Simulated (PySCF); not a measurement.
Correlation energy of Ac (actinium, neutral)

[Rn] 5f1 7s2, 2F determinant (an excited configuration). Computed with PySCF 2.14 in cc-pVDZ-X2C, with scalar relativity by spin-free X2C-1e. Frozen: [Xe] 4f14 5d10; 11 electrons correlated.

| level | correlation energy (mhartree) |
| --- | --- |
| CCSD | -206.79 |
| (T) | -7.64 |
| CCSD(T) | -214.43 |

Diagnostics: T1 = 0.013, D1 = 0.0412, largest double amplitude 0.075.

Is a single reference adequate?

Mostly. T1 lies below 0.03, but a double amplitude of this size points to a near-degeneracy that CCSD handles and MP2 describes poorly.
